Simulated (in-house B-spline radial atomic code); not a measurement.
# Removing one electron from No LXXV (No74+)

Closed shell [Ar] 3d10. Computed with a B-spline radial code for spherical atoms: Koopmans values of Dirac-Hartree-Fock plus a diagonal self-energy, in second order or with its direct term screened (direct RPA, with the hole-particle interaction, or full time-dependent Hartree-Fock), linearised in energy; no-pair Dirac-Coulomb Hamiltonian, finite nucleus. Shifts add to the Koopmans value (the ΔSCF shift is orbital relaxation alone); the final value takes TDHF screening with Breit and QED.

Command:
```bash
python run_mb.py task.json out
```
Settings (nuclear radius in fm, box in bohr, cutoff in hartree):
```
basis_form          2
Z                   102
core_configuration  [Ar] 3d10
rms_radius          5.89892
mass_number         259
speed_of_light      137.036
box_radius          1.939
lmax                7
intervals           55
virtual_cutoff      41616.0
```

Cost of the run: 15 s on 1 thread of Intel(R) Xeon(R) 6975P-C, with other jobs on the host.

Energies in eV:

```
subshell  Koopmans  ΔSCF shift  second order  direct RPA  hole-particle    TDHF  Breit + QED     final
   3d5/2   9691.01      -3.783             ?           ?              ?       ?            ?         ?
   3d3/2  10004.08      -4.441        -2.749      -2.180         -2.372  -2.402      -15.226   9986.46
   3p3/2  10605.15      -2.908        -4.347      -3.701         -3.930  -3.959      -19.814  10581.38
   3p1/2  12239.14      -4.403        -7.755      -6.496         -6.991  -7.050      -38.158  12193.93
```

Question: What does the self-energy do to 3d5/2?

Answer: It shifts the removal energy by -2.153 eV in second order, -1.684 with direct RPA, -1.850 with the hole-particle term and -1.873 with TDHF screening (quasi-particle weight 0.999); Breit and QED add -11.093 eV. The final value is 9678.04 eV, against 9680 ± 90 eV (NIST, tabulated theory).
